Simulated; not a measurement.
`BC[NH][GeH3]` + `CC([SiH3])[SiH2]F` → `BC([SiH3])[SiH2]F` + `CC[NH][GeH3]`  (redistribution)

Program: an electronic-structure code. Geometries: PBE0-D4/def2-TZVP. ΔE: electronic, gas phase. CBS: MP2 limit from def2 TZ/QZ plus the TZ coupled-cluster correction, frozen cores. DFT in def2-TZVPP. For Ge outer-core shells are correlated without core-valence functions, which leaves a few kJ/mol of doubt a bond. Scalar relativity is left out up to krypton. One conformer a species, not always the lowest.

CCSD(T)/CBS gives -15.0 kcal/mol.

Q: Another level gave -15.8 kcal/mol. Which?
A. r2SCAN-D4/def2-TZVPP
B. PBE/def2-TZVPP
C. HF/def2-TZVPP
D. CCSD/def2-TZVPP

A: D. CCSD/def2-TZVPP -15.8, r2SCAN-D4 -12.8, PBE -10.8, HF/def2-TZVPP -18.3 kcal/mol.

Largest T1 diagnostic among the species: 0.012.

In def2-TZVPP, CCSD(T) changes the Hartree–Fock value by +3.1 kcal/mol (the triples alone add +0.6 kcal/mol) and MP2 changes it by +2.9 kcal/mol. From PBE to PBE0 (25 % exact exchange), in def2-TZVPP and without D4, ΔE moves by −1.9 kcal/mol.

CCSD(T)/CBS has its own doubt, a few kJ/mol and more with outer-core shells, so smaller differences from it don't rank the levels.

Wall-clock times of runs on species here: CCSD(T)/def2-TZVPP single point (4 runs), 6 s to 17 min each. They ran on 2 to 4 threads of various AMD EPYC and Arm Neoverse processors, plus one NVIDIA H100 GPU for one of the runs. Shared hosts and GPUs; development build.
